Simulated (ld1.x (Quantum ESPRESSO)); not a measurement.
Pseudopotential generation for Tc: PAW, PBE, scalar-relativistic.

* Element: technetium (Tc)
* Generator: ld1.x (Quantum ESPRESSO) 7.5
* Type: PAW
* Functional: PBE
* Relativity: scalar-relativistic
* Frozen core: [Kr]
* Valence charge: 7
* Reference configuration: 4d5 5s2 5p0
* Partial waves: 5s (bound): rcut 2.00, rcutus 2.60 bohr; 5s channel at -0.05 Ry: rcut 2.00, rcutus 2.60 bohr; 5p (bound, empty): rcut 3.15, rcutus 3.85 bohr; 5p channel at 2.25 Ry: rcut 3.15, rcutus 3.85 bohr; 4d (bound): rcut 1.35, rcutus 1.85 bohr; 4d channel at -0.15 Ry: rcut 1.35, rcutus 1.85 bohr
* Local potential: all-electron potential smoothed inside 2.80 bohr (lloc = -1)
* Core correction: Bessel-smoothed model core inside 1.15 bohr
* Augmentation charge: PSQ, inside the norm-conserving radii

All-electron outer shells of the reference configuration (PBE, scalar-relativistic, ld1.x):

```tsv
shell	level (eV)	outermost node (bohr)	outermost maximum (bohr)
4s	-73.38	0.50	0.95
4p	-45.34	0.51	1.03
4d	-6.66	0.50	1.27
5s	-5.04	1.28	2.72
5p	-1.40	1.45	3.67
```

(1) Does this generation succeed?

Results:

(1) No. ld1.x (Quantum ESPRESSO) 7.5 stopped with "new_paw_hamiltonian: negative rho": the spherical valence density built from the smooth waves and the augmentation charge turned negative at some radius.

Run time: the calculation behind this lasted 0.18 s of wall time on one thread (processor not recorded).
